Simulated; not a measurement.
Program: an electronic-structure code.

Input:

```yaml
crystal:
  periodic: [false, false, false]
  atoms:
    - { symbol: Si, position_ang: [0.409558, 0.985317, -0.87772] }
    - { symbol: B, position_ang: [-0.252127, -0.321527, 0.521806] }
    - { symbol: S, position_ang: [-0.058547, -2.109158, 0.349933] }
    - { symbol: S, position_ang: [-1.044987, 0.369938, 1.98342] }
    - { symbol: H, position_ang: [-0.157037, 0.629446, -2.23141] }
    - { symbol: H, position_ang: [0.042587, 2.413745, -0.569044] }
    - { symbol: H, position_ang: [1.912625, 0.897315, -0.99336] }
    - { symbol: H, position_ang: [0.560505, -2.127377, -0.865589] }
    - { symbol: H, position_ang: [-1.323976, -0.7841, 2.664865] }
basis:
  gaussian: { orbitals: def2-SVP }
hamiltonian:
  xc: pbe
neb:
  order_check: false
  images: 9
  f_tol: 0.05
  max_iterations: 8
  final_atoms:
    - { symbol: Si, position_ang: [0.51289941, 1.16846299, -0.95990616] }
    - { symbol: B, position_ang: [-0.10278956, -0.33165183, 0.26915371] }
    - { symbol: S, position_ang: [-0.44584143, -1.90681939, -0.52746004] }
    - { symbol: S, position_ang: [-0.27031432, 0.07036149, 2.01446179] }
    - { symbol: H, position_ang: [0.98691715, 0.62994895, -2.28448815] }
    - { symbol: H, position_ang: [-0.6268837, 2.11882935, -1.22920044] }
    - { symbol: H, position_ang: [1.63226968, 1.96534072, -0.34117853] }
    - { symbol: H, position_ang: [-0.86550535, -2.63362724, 0.55369715] }
    - { symbol: H, position_ang: [-0.73215088, -1.12724604, 2.48782167] }
  initial_path:
    images:
      - { positions_ang: [[0.409558, 0.985317, -0.87772], [-0.252127, -0.321527, 0.521806], [-0.058547, -2.109158, 0.349933], [-1.044987, 0.369938, 1.98342], [-0.157037, 0.629446, -2.23141], [0.042587, 2.413745, -0.569044], [1.912625, 0.897315, -0.99336], [0.560505, -2.127377, -0.865589], [-1.323976, -0.7841, 2.664865]] }
      - { positions_ang: [[0.41441362, 1.00747931, -0.87565278], [-0.18745089, -0.34995294, 0.45349841], [-0.09049808, -2.11158642, 0.14359732], [-0.81396545, 0.230884, 1.99848341], [-0.05257661, 0.65934721, -2.25009015], [-0.10231041, 2.35704033, -0.57487084], [1.87271304, 1.06068408, -0.89941004], [0.37698117, -2.25530484, -0.56630618], [-1.32870539, -0.64499172, 2.55365184]] }
      - { positions_ang: [[0.41926923, 1.02964161, -0.87358555], [-0.12277478, -0.37837888, 0.38519083], [-0.12244916, -2.11401485, -0.06273835], [-0.5829439, 0.09183, 2.01354682], [0.05188378, 0.68924843, -2.2687703], [-0.24720782, 2.30033567, -0.58069768], [1.83280108, 1.22405316, -0.80546007], [0.19345735, -2.38323268, -0.26702336], [-1.33343478, -0.50588345, 2.44243868]] }
      - { positions_ang: [[0.42412485, 1.05180392, -0.87151833], [-0.05809867, -0.40680482, 0.31688324], [-0.15440023, -2.11644327, -0.26907403], [-0.35192234, -0.047224, 2.02861023], [0.15634416, 0.71914964, -2.28745046], [-0.39210523, 2.243631, -0.58652452], [1.79288912, 1.38742223, -0.71151011], [0.00993352, -2.51116053, 0.03225945], [-1.33816417, -0.36677517, 2.33122552]] }
      - { positions_ang: [[0.42898046, 1.07396622, -0.8694511], [0.00657744, -0.43523077, 0.24857565], [-0.18635131, -2.1188717, -0.47540971], [-0.12090079, -0.186278, 2.04367364], [0.26080455, 0.74905085, -2.30613061], [-0.53700264, 2.18692633, -0.59235136], [1.75297716, 1.55079131, -0.61756014], [-0.17359031, -2.63908837, 0.33154227], [-1.34289356, -0.22766689, 2.22001236]] }
      - { positions_ang: [[0.43383608, 1.09612853, -0.86738388], [0.07125355, -0.46365671, 0.18026806], [-0.21830239, -2.12130012, -0.68174538], [0.11012076, -0.325332, 2.05873705], [0.36526494, 0.77895207, -2.32481076], [-0.68190005, 2.13022166, -0.59817821], [1.7130652, 1.71416039, -0.52361018], [-0.35711414, -2.76701621, 0.63082509], [-1.34762295, -0.08855862, 2.10879919]] }
      - { positions_ang: [[0.44964875, 1.11059542, -0.88588833], [0.03644493, -0.43725573, 0.19804519], [-0.2638102, -2.07840397, -0.65088831], [0.03403374, -0.2461933, 2.049882], [0.48959538, 0.74915145, -2.31674624], [-0.67089678, 2.1279432, -0.72438265], [1.6969061, 1.76439646, -0.48712385], [-0.45879238, -2.74033842, 0.6153995], [-1.22452854, -0.2962961, 2.18460369]] }
      - { positions_ang: [[0.46546141, 1.12506231, -0.90439279], [0.0016363, -0.41085476, 0.21582232], [-0.30931801, -2.03550783, -0.62003125], [-0.04205327, -0.1670546, 2.04102695], [0.61392582, 0.71935082, -2.30868171], [-0.65989351, 2.12566474, -0.8505871], [1.68074699, 1.81463252, -0.45063752], [-0.56047062, -2.71366062, 0.59997391], [-1.10143412, -0.50403359, 2.26040818]] }
      - { positions_ang: [[0.48127408, 1.13952921, -0.92289724], [-0.03317232, -0.38445378, 0.23359945], [-0.35482582, -1.99261168, -0.58917418], [-0.11814029, -0.0879159, 2.03217189], [0.73825627, 0.6895502, -2.30061719], [-0.64889024, 2.12338628, -0.97679155], [1.66458789, 1.86486859, -0.41415119], [-0.66214886, -2.68698283, 0.58454832], [-0.97833971, -0.71177107, 2.33621268]] }
      - { positions_ang: [[0.49708675, 1.1539961, -0.9414017], [-0.06798094, -0.35805281, 0.25137658], [-0.40033362, -1.94971554, -0.55831711], [-0.19422731, -0.0087772, 2.02331684], [0.86258671, 0.65974958, -2.29255267], [-0.63788697, 2.12110781, -1.10299599], [1.64842878, 1.91510465, -0.37766486], [-0.7638271, -2.66030504, 0.56912274], [-0.85524529, -0.91950856, 2.41201718]] }
      - { positions_ang: [[0.51289941, 1.16846299, -0.95990616], [-0.10278956, -0.33165183, 0.26915371], [-0.44584143, -1.90681939, -0.52746004], [-0.27031432, 0.07036149, 2.01446179], [0.98691715, 0.62994895, -2.28448815], [-0.6268837, 2.11882935, -1.22920044], [1.63226968, 1.96534072, -0.34117853], [-0.86550535, -2.63362724, 0.55369715], [-0.73215088, -1.12724604, 2.48782167]] }
  n_images: 5
```

Launched with:

```bash
$ dft run input.yaml --threads 2 --pin off --max-ram 3072MiB --backend cpu --events-out ev --progress --plain --runs-dir out
```

**Question.** What does the program answer?

**Answer.** The program refused the input.

```
Error: YAML parse error: error: line 45 column 3: unknown field `n_images`, expected one of images, spring, climbing, order_check, relax_end_points, f_tol, exx_force_gate, max_iterations, max_displacement, density_extrapolation, optimiser, initial_path, freeze_fraction, magnetization_jump, magnetization_bend, levels_near_fermi, parallel_images, constraints, final_atoms
  --> <input>:45:3
   |
43 |       - { positions_ang: [[0.49708675, 1.1539961, -0.9414017], [-0.…
44 |       - { positions_ang: [[0.51289941, 1.16846299, -0.95990616], [-…
45 |   n_images: 5
   |   ^ unknown field `n_images`, expected one of images, spring, climbing, order_check, relax_end_points, f_tol, exx_force_gate, max_iterations, max_displacement, density_extrapolation, optimiser, initial_path, freeze_fraction, magnetization_jump, magnetization_bend, levels_near_fermi, parallel_images, constraints, final_atoms
```

The PBE/def2-SVP path search behind this (9 atoms in its input) lasted 0.02 s of wall time on 2 threads of Arm Neoverse V1. The host was shared, and the program was a development build.
